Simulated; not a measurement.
System: Ag₂, charge 0, multiplicity 1. SMILES: [Ag][Ag]
Coordinates optimised at B3LYP-D3(BJ)/def2-TZVP:
```xyz
2

Ag     0.0000     0.0000    -1.2983
Ag     0.0000     0.0000     1.2983
```
Charge 0, spin multiplicity 1.

Wanted: vertical ionisation energy to the doublet, in eV. Set-up: open shells spin-unrestricted; def2 sets with scalar-relativistic core potentials past Kr; each state is the SCF solution reached for its charge and spin; LANL2DZ with its own core potentials from Na on; spin-orbit terms left out. First-principles rows: single points at B3LYP-D3(BJ) geometries.

```json
[
 {"species": "charge 1, doublet", "coefficient": "+1", "E at B3LYP/LANL2DZ, Eh": "-291.28747", "E at PBE/def2-TZVPD, Eh": "-293.73723"},
 {"species": "charge 0, singlet", "coefficient": "-1", "E at B3LYP/LANL2DZ, Eh": "-291.57440", "E at PBE/def2-TZVPD, Eh": "-294.03169"}
]
```

 1 Eh = 27.2114 eV.

Problem. Compute it at each level from the table.

Solution. 
- B3LYP/LANL2DZ: the sum of coefficient times E is 0.28693 Eh, or 7.808 eV. Result: 7.81 eV.
- PBE/def2-TZVPD: the sum of coefficient times E is 0.29446 Eh, or 8.013 eV. Result: 8.01 eV.
